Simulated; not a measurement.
Results of a calculation; reference values are marked as such.
Removal energies from the radon ion Rn2+, [Hg] 6p(1/2: 2, 3/2: 2), by Delta-SCF beside the eigenvalue of the level emptied. Level of theory: Dirac Kohn-Sham, relativistic LDA (MacDonald-Vosko exchange, VWN5 correlation), spin-unpolarised, spherical densities, finite nucleus; Fermi nuclear charge, rms radius of each element as measured or else 0.836 A^(1/3) + 0.57 fm (a radial shooting solver on a logarithmic mesh with Libxc functionals). Sub-shells are occupied by j as written (lower j first in brackets).

removed from                                  final configuration  Delta-SCF (eV)  -eigenvalue (eV)
6p3/2                                     [Hg] 6p(1/2: 2, 3/2: 1)          28.374            23.720
6p1/2                                     [Hg] 6p(1/2: 1, 3/2: 2)          33.199            28.087
6s1/2                       [Xe] 4f14 5d10 6s1 6p(1/2: 2, 3/2: 2)          45.851            40.172
5d5/2         [Xe] 4f14 5d(3/2: 4, 5/2: 5) 6s2 6p(1/2: 2, 3/2: 2)          71.844            63.691

Time and hardware: 5 timed runs behind this needed 0.14 to 0.16 s of wall time each (median 0.15 s), on one thread (processor not recorded).
